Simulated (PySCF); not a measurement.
The PySCF input for the acetyloxyl radical, CH3CO2, at a GFN2-xTB geometry whose C–C bond is much longer than a normal single bond and whose O–C–O angle is widened, part of the way towards CH3 + CO2:
```python
from pyscf import gto, scf, dft, solvent

mol = gto.Mole()
mol.atom = '''
    C    -0.241744    0.214389    0.004552
    O     0.230380    1.315484    0.012491
    O    -1.279745   -0.382174    0.007296
    C     1.023874   -0.905434   -0.019249
    H     1.949220   -0.345411   -0.021383
    H     0.884572   -1.497373    0.876178
    H     0.868348   -1.477429   -0.924909
'''
mol.basis = 'def2-svp'
mol.charge = 0
mol.spin = 1
mol.verbose = 4
mol.build()

mf = dft.UKS(mol)
mf.xc = 'pbe'
mf = mf.PCM()
mf.with_solvent.method = 'IEF-PCM'
mf.with_solvent.eps = 1.8819
mf.kernel()
mf.analyze()
```

Task: Estimate the dipole moment that PBE/def2-SVP, IEF-PCM(n-hexane) (PySCF) returns for this input.

Result: 2.72 D

Task: Estimate the HOMO energy that PBE/def2-SVP, IEF-PCM(n-hexane) returns for this input.

Result: -6.79 eV

Task: Give the number of basis functions at the level PBE/def2-SVP, IEF-PCM(n-hexane).

Result: 71

Task: Estimate the <S^2> that PBE/def2-SVP, IEF-PCM(n-hexane) returns for this input.

Result: 0.752

Task: Give the total energy at the level PBE/def2-SVP, IEF-PCM(n-hexane).

Result: -227.9853 Eh

These values belong to the state on which the SCF converged, which isn't shown to be the lowest.
